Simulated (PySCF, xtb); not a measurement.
Ga(OH)3(NH3) (GaH6NO3), SMILES N.[Ga]([OH])([OH])[OH] (of its parts, which are bonded in the computed structure), neutral, multiplicity 1.

GFN2-xTB run with xtb at its own geometry gives an orbital gap of 6.41 eV and a dipole moment of 4.46 D.

Coordinates come from a r2SCAN-D4/def2-SVP optimisation. The values are those of a single conformer.

Task: What does HF/def2-TZVP (PySCF) give? (Estimate from the structure and the level; the computed values follow.)

Result: gap 14.88 eV (levels -12.24 and 2.64 eV), dipole 3.05 D.
